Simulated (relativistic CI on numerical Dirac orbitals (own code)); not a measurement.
Computed by Dirac-Coulomb-Breit CI, separate exchange-only KLI orbitals for each configuration, model QED (radiative potential, 1s self-energy scaled to tabulated hydrogen-like ionisation energies), unscaled Slater integrals (own radial code, finite nucleus).

The strongest absorption lines from the ground level of an ion, among the configurations computed and to levels below about 379 eV (vacuum wavelength in Å, gf): 35.318 (0.00089), 36.378 (0.0003), 36.760 (0.12), 37.284 (0.81), 37.927 (0.012), 39.286 (0.0023), 40.751 (0.00043), 42.020 (0.00012).

Question: Which ion is it?
A. Th30+
B. Ra28+
C. Rn26+
D. Ra26+

Answer: B. Ra28+ has 60 electrons and the ground level 4d10.4f14 1S_0; the strongest line goes to 4d10.4f13.5d 1P°_1. The pattern of lines fixes the number of electrons, and along that sequence the line energies rise steadily with the charge (about as its square where n changes within one kind of shell, about linearly where n is kept but much faster in heavy ions where fine structure, which grows about as Z⁴, sets the gap, and irregularly where shells cross), which fixes Z. Configurations outside the model, such as inner-shell arrays, can give stronger lines. At this charge energies of transitions that change n are usually good to better than 1 %, and those within a shell (Δn = 0) to a few per cent.

LS names give the leading component of a level, which can be under half, so a name can repeat, a term be missing and a line seem to break the LS rules.

Run time: the calculation behind this took 1.6 s (wall time) on one thread (processor not recorded).
